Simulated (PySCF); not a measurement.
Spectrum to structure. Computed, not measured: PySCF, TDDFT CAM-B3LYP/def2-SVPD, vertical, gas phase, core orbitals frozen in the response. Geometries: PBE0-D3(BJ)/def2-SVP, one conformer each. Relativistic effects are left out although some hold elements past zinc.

```
state  ν̃ (cm⁻¹)       f  main configurations (H = HOMO, L = LUMO)
   S1      65260   0.182                             H→L/L+1 (97%)
   S2      65320   0.182                            H→L/L+1 (≥97%)
   S3      80760   0.031                  H→L+2 (82%), H→L+3 (16%)
   S4      81930   0.238                  H→L+3 (76%), H→L+2 (15%)
   S5      86050   0.039                          H-1→L/L+1 (≥93%)
   S6      86110   0.039                          H-1→L/L+1 (≥93%)
   S7      86750  0.0000                      H-3/H-2→L/L+1 (≥94%)
   S8      87350  0.0001                      H-3/H-2→L/L+1 (≥80%)
   S9      87350  0.0002                      H-3/H-2→L/L+1 (≥80%)
  S10      89460   0.077                      H-3/H-2→L/L+1 (≥89%)
```

Orbital energies (eV): HOMO-3 -14.53, HOMO-2 -14.53, HOMO-1 -14.17, HOMO -11.04, LUMO 0.50, LUMO+1 0.51, LUMO+2 1.96.

Task: Which structure fits?
A. `FP(F)[SiH3]`
B. `FP(F)Br`
C. `FP(F)P`
D. `F[P](F)[GeH3]`
E. `FP(F)F`

Result: E. Its S1, at 8.09 eV, is the highest among the candidates; the nearest of the others has S1 at 6.15 eV. Löwdin shares by element: HOMO phosphorus 54%, fluorine 46%; LUMO (one of a set within 0.03 eV) phosphorus 54%, fluorine 46%. At the same level the other candidates give, for their lowest levels:
- `FP(F)Br`: 6.15 eV (f 0.073); 6.28 eV (f 0.001); 6.47 eV (f 0.025); 6.77 eV (f 0.111); 7.17 eV (f 0.009); T1 4.74 eV; HOMO -10.01, LUMO -0.45 eV
- `F[P](F)[GeH3]`: 4.87 eV (f 0.004); 5.61 eV (f 0.127); 6.73 eV (f 0.203); 6.97 eV (f 0.222); 7.73 eV (f 0.003); T1 4.02 eV; HOMO -8.68, LUMO 0.13 eV
- `FP(F)[SiH3]`: 4.84 eV (f 0.004); 5.55 eV (f 0.094); 6.75 eV (f 0.196); 7.34 eV (f 0.179); 7.67 eV (f 0.004); T1 3.97 eV; HOMO -8.75, LUMO 0.08 eV
- `FP(F)P`: 5.22 eV (f 0.014); 5.98 eV (f 0.336); 6.60 eV (f 0.012); 6.67 eV (f 0.007); 7.16 eV (f 0.111); T1 4.23 eV; HOMO -8.68, LUMO 0.22 eV

Orbitals of the list HOMO-3 to LUMO+2 that lie within 0.01 eV of each other are written together with a slash and their weights summed (≥ marks a lower bound); for degenerate orbitals outside that list single weights are arbitrary.
Triplets come from the Tamm–Dancoff approximation.

Without π bonds the low states may be Rydberg-like; a valence basis with one diffuse set may place them up to an eV too high.

Run times: 5 timed runs behind this (TDDFT CAM-B3LYP/def2-SVPD; inputs of 4 to 7 atoms) took 6.2 to 63 s of wall time each (median 19 s), on one thread of various AMD EPYC and Arm Neoverse processors. The hosts were shared with other jobs.
